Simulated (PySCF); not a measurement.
Someone meant to run CCSD/pcseg-1 run with PySCF on silanone (H₂OSi), singlet, geometry from GFN2-xTB.

PySCF was given this input:
```python
from pyscf import gto, scf, cc

mol = gto.Mole()
mol.atom = '''
    Si    0.06685327   -0.42675674    0.00274181
    O    -0.16591088    1.05908930   -0.00680439
    H    -0.98465592   -1.43401683   -0.00031696
    H     1.37599714   -1.06410322    0.01636676
'''
mol.basis = 'pcseg-1'
mol.verbose = 4
mol.build()

mf = scf.RHF(mol)
mf.max_cycle = 2
mf.kernel()

mycc = cc.CCSD(mf)
mycc.kernel()
print('E(CCSD) = %.10f' % mycc.e_tot)
```

Output, abridged:

```
diis_start_cycle = 1
diis_space = 8
diis_damp = 0
SCF conv_tol = 1e-09
SCF conv_tol_grad = None
SCF max_cycles = 2
direct_scf = True
direct_scf_tol = 1e-13
Set gradient conv threshold to 3.16228e-05
Initial guess from minao.
init E= -364.737127828034
  HOMO = -0.367984745558669  LUMO = -0.0334630997707541  gap/eV = 9.10280
cycle= 1 E= -364.761689503531  delta_E= -0.0246  |g|= 0.722  |ddm|=    2
  HOMO = -0.297213540120684  LUMO = 0.0293171046767342  gap/eV = 8.88535
cycle= 2 E= -364.790978599565  delta_E= -0.0293  |g|= 0.699  |ddm|=  1.2
SCF not converged.
SCF energy = -364.790978599565

******** <class 'pyscf.cc.ccsd.CCSD'> ********
CC2 = 0
CCSD nocc = 12, nmo = 42
max_cycle = 50
direct = 0
conv_tol = 1e-07
conv_tol_normt = 1e-05
diis_space = 6
diis_start_cycle = 0
diis_start_energy_diff = 1e+09
Init t2, MP2 energy = -365.081464719595  E_corr(MP2) -0.29048612002971
Init E_corr(CCSD) = -0.407909340932353
cycle = 1  E_corr(CCSD) = -0.379428578959647  dE = 0.028480762  norm(t1,t2) = 0.13725
cycle = 2  E_corr(CCSD) = -0.402357486716347  dE = -0.0229289078  norm(t1,t2) = 0.0451645
cycle = 3  E_corr(CCSD) = -0.398749830315492  dE = 0.0036076564  norm(t1,t2) = 0.0239623
cycle = 4  E_corr(CCSD) = -0.400679774726807  dE = -0.00192994441  norm(t1,t2) = 0.00698335
cycle = 5  E_corr(CCSD) = -0.400646690828242  dE = 3.30838986e-05  norm(t1,t2) = 0.00227092
cycle = 6  E_corr(CCSD) = -0.400520302378717  dE = 0.00012638845  norm(t1,t2) = 0.00109473
cycle = 7  E_corr(CCSD) = -0.400517211690034  dE = 3.09068868e-06  norm(t1,t2) = 0.000342339
cycle = 8  E_corr(CCSD) = -0.4005218326246  dE = -4.62093457e-06  norm(t1,t2) = 0.000141651
cycle = 9  E_corr(CCSD) = -0.400526807056828  dE = -4.97443223e-06  norm(t1,t2) = 4.30574e-05
cycle = 10  E_corr(CCSD) = -0.400526808809928  dE = -1.75309911e-09  norm(t1,t2) = 1.58362e-05
cycle = 11  E_corr(CCSD) = -0.400526096876983  dE = 7.11932944e-07  norm(t1,t2) = 5.46906e-06
cycle = 12  E_corr(CCSD) = -0.400526046072717  dE = 5.08042662e-08  norm(t1,t2) = 2.30076e-06
CCSD converged
E(CCSD) = -365.191504645638  E_corr = -0.4005260460727172
E(CCSD) = -365.1915046456
```

Task: Diagnose this run.

Result: The correlated step ran on an unconverged SCF. The run doesn't converge: `SCF not converged.`. Mend: converge the SCF first.
```diff
 mf = scf.RHF(mol)
-mf.max_cycle = 2
 mf.kernel()
```
The mended run converges to -365.19325 Eh.
